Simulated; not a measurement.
Species: Rn4+. Configuration: [Hg] 6p2 (the NIST ground configuration). All-electron calculation, scalar-relativistic Kohn-Sham, BLYP, spin-polarised, spherical densities, finite nucleus; open shells are filled with parallel spins first (spin-orbit coupling, left out, can overturn this in heavy ions); Fermi nuclear charge, rms radius 5.6915 fm. Program: a radial shooting solver on a logarithmic mesh with Libxc functionals.

Normalised radial functions P(r) = r R(r), r in bohr:

r,6s down,6p up
0.001421,0.0623,0.0027
0.00191,0.0744,0.0043
0.002568,0.0871,0.0069
0.003453,0.0991,0.0111
0.004642,0.1081,0.0176
0.006241,0.1106,0.0276
0.008391,0.1017,0.0422
0.01128,0.0757,0.0627
0.01529,0.0265,0.0897
0.02056,-0.0419,0.1183
0.02764,-0.1167,0.1399
0.03716,-0.1657,0.1374
0.04996,-0.1444,0.0894
0.06716,-0.0250,-0.0134
0.0903,0.1495,-0.1389
0.1214,0.2384,-0.1984
0.1632,0.0978,-0.0959
0.2195,-0.2054,0.1394
0.295,-0.3278,0.2834
0.3967,-0.0215,0.1128
0.5333,0.4218,-0.2644
0.717,0.4165,-0.4309
0.964,-0.1605,-0.1208
1.296,-0.7710,0.4452
1.743,-0.8924,0.8067
2.343,-0.5733,0.7275
3.15,-0.2140,0.3841
4.235,-0.0419,0.1125
5.694,-0.0035,0.0159

6s down: eigenvalue -60.983 eV, 5 radial nodes at r = 0.0173, 0.0702, 0.180, 0.402, 0.901 bohr, <r> = 1.74 bohr, 90 % of the charge inside 2.47 bohr. 6p up: eigenvalue -45.380 eV, 4 radial nodes at r = 0.0650, 0.186, 0.435, 1.03 bohr, <r> = 2.09 bohr, 90 % of the charge inside 2.96 bohr.

Timing: the calculation behind this took 0.29 s of wall time on one thread (processor not recorded).
